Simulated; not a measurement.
`[NH2][Y]([OH])[F]` + H₂O → `[NH2][Y]([OH])[OH]` + H–F  (formal hydrolysis of a Y–F bond)

Calculated with an electronic-structure code (gas phase, PBE0-D4/def2-TZVP geometries, no zero-point term in ΔE). CCSD(T)/CBS is the MP2 limit (def2-TZVPP, def2-QZVPP) plus CCSD(T) − MP2 in def2-TZVPP, frozen cores. This one scheme is used for every species. DFT in def2-TZVPP. B3LYP here is the variant with VWN-RPA as its local correlation; programs differ in this. Elements past krypton have def2 core potentials. For Y outer-core shells are correlated without core-valence functions, which leaves a few kJ/mol of doubt a bond. One conformer a species, not always the lowest.

Question: Is it downhill or uphill in electronic energy at CCSD(T)/CBS, and by how much? (Estimate.)

Answer: Computed: Uphill: ΔE = +56.4 kJ/mol.

Question: What do these levels give: revPBE-D4, B97M-V, B3LYP-D4, B2PLYP, revPBE, PBE0? (Estimate.)

Answer: the program gave: revPBE-D4 64.6, B97M-V 65.0, B3LYP-D4 62.0, B2PLYP 59.1, revPBE 66.4, PBE0 62.1 kJ/mol.

Question: What do rigid-rotor, harmonic-oscillator terms from PBE0-D4/def2-TZVP frequencies (298.15 K, 1 bar) make of the CCSD(T)/CBS value? (Best estimate.)

Answer: the program gave: ΔZPE = -3.4 kJ/mol, ΔH = +53.7 kJ/mol, ΔS = -11 J/(mol·K), ΔG = +57.1 kJ/mol.

Largest T1 diagnostic among the species: 0.014.

At CCSD(T), def2-SVP lies +3.1 kJ/mol from the extrapolated value and def2-TZVPP −3.9 kJ/mol. From BLYP to BHLYP (50 % exact exchange), in def2-TZVPP and without D4, ΔE moves by −3.5 kJ/mol.

Wall-clock times of runs on species here (2 to 8 atoms): revPBE-D4/def2-TZVPP single point (4 runs), 0.15 to 3.5 s each; PBE0-D4/def2-TZVP vibrational analysis (4 runs), 0.8 s to 2.1 min each. They ran on 2 to 4 threads (processor not recorded). The program was a development build.
